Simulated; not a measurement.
Computed with PBE-D3(BJ)/def2-SVP. No frequencies were computed at this level.

Input:
```yaml
crystal:
  periodic: [false, false, false]
  atoms:
    - { symbol: P, position_ang: [-2.139767, 0.39373, 0.996735] }
    - { symbol: Al, position_ang: [-0.823929, -0.839071, 2.534174] }
    - { symbol: Al, position_ang: [-1.162341, 1.818831, -0.697775] }
    - { symbol: P, position_ang: [0.419915, -2.135357, 0.989315] }
    - { symbol: P, position_ang: [0.315049, 0.323771, -1.858105] }
    - { symbol: Al, position_ang: [1.830093, -1.139622, -0.705272] }
    - { symbol: Al, position_ang: [-3.286742, -0.26527, -1.022731] }
    - { symbol: P, position_ang: [-2.125769, -2.140838, -1.888112] }
    - { symbol: Al, position_ang: [-0.234516, -3.28327, -1.032292] }
    - { symbol: Al, position_ang: [-0.909221, -0.91419, -3.583366] }
    - { symbol: P, position_ang: [0.795373, 0.797162, 3.395075] }
    - { symbol: P, position_ang: [0.564394, 3.050855, 0.656623] }
    - { symbol: Al, position_ang: [2.250989, 2.273419, 2.142889] }
    - { symbol: P, position_ang: [3.045606, 0.595393, 0.655521] }
    - { symbol: H, position_ang: [-3.013314, 1.239889, 1.675695] }
    - { symbol: H, position_ang: [-1.482607, -1.509232, 3.747412] }
    - { symbol: H, position_ang: [-1.775346, 3.175659, -1.097756] }
    - { symbol: H, position_ang: [1.271688, -3.007464, 1.663104] }
    - { symbol: H, position_ang: [1.177984, 1.196624, -2.536294] }
    - { symbol: H, position_ang: [3.193174, -1.73016, -1.116652] }
    - { symbol: H, position_ang: [-2.779003, 1.034435, -1.910897] }
    - { symbol: H, position_ang: [-4.800942, -0.495516, -0.825573] }
    - { symbol: H, position_ang: [-3.031078, -3.055002, -2.404018] }
    - { symbol: H, position_ang: [1.060622, -2.761192, -1.918136] }
    - { symbol: H, position_ang: [-0.455568, -4.79878, -0.833482] }
    - { symbol: H, position_ang: [0.090687, -1.804392, -4.375161] }
    - { symbol: H, position_ang: [-1.803834, 0.081377, -4.375646] }
    - { symbol: H, position_ang: [0.117428, 1.546788, 4.345667] }
    - { symbol: H, position_ang: [1.562475, 0.118538, 4.33131] }
    - { symbol: H, position_ang: [-0.155077, 4.064806, 1.273403] }
    - { symbol: H, position_ang: [1.174612, 3.903128, -0.253576] }
    - { symbol: H, position_ang: [3.148391, 3.1811, 2.988495] }
    - { symbol: H, position_ang: [4.053605, -0.122194, 1.284691] }
    - { symbol: H, position_ang: [3.907569, 1.206645, -0.244665] }
basis:
  gaussian: { orbitals: def2-svp }
hamiltonian:
  xc: pbe
  dispersion: d3bj
relax:
  max_steps: 150
  f_tol: 0.02
scf:
  lower_state_search: "off"
```

Output:

```
Functional definition: PBE
these checks for a lower state are left out or cut short: stability, starts, cluster_reference, orbital_swaps, neighbouring_geometries, increment
3960 factors; their error is unknown
mean field evaluation 1: about -111435.5643 eV, gradient 3.8e1 eV
mean field evaluation 2: about -111436.2994 eV, gradient 3.7e1 eV
mean field evaluation 4: about -111441.6927 eV, gradient 3.7e0 eV
mean field evaluation 8: about -111441.7281 eV, gradient 1.2e-1 eV
mean field evaluation 16: about -111441.5805 eV, gradient 7.9e-5 eV
mean field -111441.58051076 eV, -4095.4025459540 hartree, gradient 2.0e-6 eV, S^2 0.000000; 0 other end points of the search recorded, 0 dependent functions left out
reference -111441.58059591 eV, -4095.4025490833 hartree; 108, 108 occupied and 244, 244 virtual orbitals, 3960 factors
relax step   1: F+E_penalty+E_count = -111443.64018015 eV  Δ(F+E_penalty+E_count) = +0.000e0 eV  max|allowed force component| = 1.002e0 eV/Å  Δτ_max = 0.0000 Å  (20 SCF iters, accepted)
these checks for a lower state are left out or cut short: stability, starts, cluster_reference, orbital_swaps, neighbouring_geometries, increment
3960 factors; their error is unknown
mean field -111442.15297911 eV, -4095.4235837779 hartree, gradient 3.5e-6 eV, S^2 0.000000; 0 other end points of the search recorded, 0 dependent functions left out
reference -111442.15306512 eV, -4095.4235869386 hartree; 108, 108 occupied and 244, 244 virtual orbitals, 3960 factors
relax step   2: F+E_penalty+E_count = -111444.17499986 eV  Δ(F+E_penalty+E_count) = -5.348e-1 eV  max|allowed force component| = 4.593e-1 eV/Å  Δτ_max = 0.1943 Å  (19 SCF iters, accepted)
these checks for a lower state are left out or cut short: stability, starts, cluster_reference, orbital_swaps, neighbouring_geometries, increment
3960 factors; their error is unknown
mean field evaluation 32: about -111442.3908 eV, gradient 8.1e-2 eV
mean field -111442.23642434 eV, -4095.4266503335 hartree, gradient 2.6e-6 eV, S^2 0.000000; 0 other end points of the search recorded, 0 dependent functions left out
reference -111442.23651018 eV, -4095.4266534883 hartree; 108, 108 occupied and 244, 244 virtual orbitals, 3960 factors
relax step   3: F+E_penalty+E_count = -111444.26094312 eV  Δ(F+E_penalty+E_count) = -8.594e-2 eV  max|allowed force component| = 1.273e-1 eV/Å  Δτ_max = 0.0961 Å  (19 SCF iters, accepted)
these checks for a lower state are left out or cut short: stability, starts, cluster_reference, orbital_swaps, neighbouring_geometries, increment
3960 factors; their error is unknown
mean field -111442.20994271 eV, -4095.4256771517 hartree, gradient 3.1e-6 eV, S^2 0.000000; 0 other end points of the search recorded, 0 dependent functions left out
reference -111442.21002882 eV, -4095.4256803161 hartree; 108, 108 occupied and 244, 244 virtual orbitals, 3960 factors
relax step   4: F+E_penalty+E_count = -111444.23968261 eV  Δ(F+E_penalty+E_count) = +2.126e-2 eV  max|allowed force component| = 2.512e-1 eV/Å  Δτ_max = 0.1242 Å  (19 SCF iters, rejected (line search))
these checks for a lower state are left out or cut short: stability, starts, cluster_reference, orbital_swaps, neighbouring_geometries, increment
3960 factors; their error is unknown
mean field -111442.24507020 eV, -4095.4269680632 hartree, gradient 3.8e-6 eV, S^2 0.000000; 0 other end points of the search recorded, 0 dependent functions left out
reference -111442.24515615 eV, -4095.4269712216 hartree; 108, 108 occupied and 244, 244 virtual orbitals, 3960 factors
relax step   5: F+E_penalty+E_count = -111444.27674774 eV  Δ(F+E_penalty+E_count) = -1.580e-2 eV  max|allowed force component| = 1.109e-1 eV/Å  Δτ_max = 0.0621 Å  (19 SCF iters, accepted)
these checks for a lower state are left out or cut short: stability, starts, cluster_reference, orbital_swaps, neighbouring_geometries, increment
3960 factors; their error is unknown
mean field -111442.25454641 eV, -4095.4273163073 hartree, gradient 3.9e-6 eV, S^2 0.000000; 0 other end points of the search recorded, 0 dependent functions left out
reference -111442.25463252 eV, -4095.4273194717 hartree; 108, 108 occupied and 244, 244 virtual orbitals, 3960 factors
relax step   6: F+E_penalty+E_count = -111444.28502518 eV  Δ(F+E_penalty+E_count) = -8.277e-3 eV  max|allowed force component| = 1.880e-2 eV/Å  Δτ_max = 0.0658 Å  (19 SCF iters, accepted)
Total energy: -111444.28511129 eV, -4095.5019381902 hartree
Atom 0 at    -2.094122     0.489760     1.026482 Å, force     0.002319     0.010715     0.002076 eV/Å
Atom 1 at    -0.829539    -0.842622     2.509731 Å, force    -0.009316    -0.008932    -0.015056 eV/Å
Atom 2 at    -1.189035     1.803155    -0.787240 Å, force    -0.001645    -0.010382     0.010845 eV/Å
Atom 3 at     0.513153    -2.089298     1.020571 Å, force     0.010548     0.001486     0.002235 eV/Å
Atom 4 at     0.327378     0.336041    -1.958423 Å, force     0.000237     0.000746     0.013775 eV/Å
Atom 5 at     1.813311    -1.167223    -0.794222 Å, force    -0.009259    -0.002456     0.010070 eV/Å
Atom 6 at    -3.310036    -0.323716    -0.898069 Å, force     0.000445     0.010794    -0.000001 eV/Å
Atom 7 at    -2.070987    -2.087426    -1.905300 Å, force    -0.011756    -0.012347     0.002130 eV/Å
Atom 8 at    -0.292129    -3.309878    -0.904640 Å, force     0.011373     0.000730     0.000927 eV/Å
Atom 9 at    -0.900365    -0.901712    -3.693511 Å, force    -0.001695    -0.000879    -0.001064 eV/Å
Atom 10 at     0.746564     0.747720     3.473560 Å, force    -0.001729    -0.003220     0.018805 eV/Å
Atom 11 at     0.537055     3.087150     0.617981 Å, force     0.001364    -0.012163    -0.009392 eV/Å
Atom 12 at     2.161219     2.179353     2.118138 Å, force    -0.013019    -0.013634    -0.005265 eV/Å
Atom 13 at     3.083545     0.565253     0.615855 Å, force    -0.013724     0.001768    -0.008519 eV/Å
Atom 14 at    -2.990836     1.320963     1.770559 Å, force    -0.003513    -0.001743    -0.001976 eV/Å
Atom 15 at    -1.596877    -1.621412     3.671844 Å, force     0.003986     0.004146     0.005256 eV/Å
Atom 16 at    -1.814836     3.163472    -1.342372 Å, force    -0.000578     0.013887    -0.011888 eV/Å
Atom 17 at     1.354710    -2.979312     1.761073 Å, force    -0.001526    -0.003400    -0.002068 eV/Å
Atom 18 at     1.226429     1.246563    -2.604648 Å, force     0.003873     0.003678    -0.016584 eV/Å
Atom 19 at     3.178583    -1.777033    -1.355176 Å, force     0.012881    -0.000472    -0.011337 eV/Å
Atom 20 at    -2.694443     0.951194    -1.775856 Å, force     0.003751     0.011361     0.000778 eV/Å
Atom 21 at    -4.895571    -0.457087    -0.788045 Å, force    -0.004974    -0.005441     0.000192 eV/Å
Atom 22 at    -3.015746    -3.041460    -2.398710 Å, force     0.003531     0.003768    -0.007584 eV/Å
Atom 23 at     0.974557    -2.679513    -1.783787 Å, force     0.011313     0.004108     0.000540 eV/Å
Atom 24 at    -0.408678    -4.896928    -0.797471 Å, force    -0.005385    -0.005171     0.000440 eV/Å
Atom 25 at     0.115267    -1.876947    -4.463919 Å, force    -0.002249    -0.001392     0.002031 eV/Å
Atom 26 at    -1.887560     0.104697    -4.460805 Å, force    -0.001087    -0.001994     0.002134 eV/Å
Atom 27 at     0.053457     1.576565     4.412821 Å, force     0.003910     0.010945     0.001361 eV/Å
Atom 28 at     1.585670     0.059385     4.407255 Å, force     0.010539     0.004767     0.001430 eV/Å
Atom 29 at    -0.160387     4.098042     1.356743 Å, force    -0.003302    -0.001277     0.005299 eV/Å
Atom 30 at     1.306259     3.980230    -0.199719 Å, force     0.005132     0.000407     0.001795 eV/Å
Atom 31 at     3.103874     3.130306     2.988672 Å, force     0.000015     0.000300     0.002454 eV/Å
Atom 32 at     4.094674    -0.128971     1.357289 Å, force    -0.000157    -0.003082     0.004460 eV/Å
Atom 33 at     3.976040     1.341286    -0.196059 Å, force    -0.000301     0.004378     0.001702 eV/Å
Dipole moment:     0.605763     0.608939     1.301736 e Å
Checks for a lower state left out: stability, starts, cluster_reference, orbital_swaps, neighbouring_geometries, increment
```

Cost: very roughly 5 core-minutes.
